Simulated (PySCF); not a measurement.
**Finite-field polarisability of F²⁺ (fluorine, charge +2)**

[He] 2s2 2p3, high-spin 4S determinant. Calculation: PySCF 2.14, in aug-cc-pVDZ-DK (4s3p2d, 23 functions); scalar relativity by spin-free X2C-1e. Frozen: 1s2. Energy changes in a uniform field (μhartree):

| axis | F (au) | HF | MP2 | CCSD | CCSD(T) |
| --- | --- | --- | --- | --- | --- |
| x | 0.013 | -107.948 | -104.167 | -103.461 | -103.541 |
| x | 0.026 | -431.774 | -416.668 | -413.847 | -414.167 |

Derive α along x at CCSD(T) from the two fields.

With ΔE = −αF²/2 − γF⁴/24, α = −(16 ΔE(F) − ΔE(2F))/(6F²) = 1.225 bohr³.

And the mean polarisability at each level?

HF 1.278, MP2 1.233, CCSD 1.224, CCSD(T) 1.225 bohr³.

A double-zeta set is small for polarisabilities.
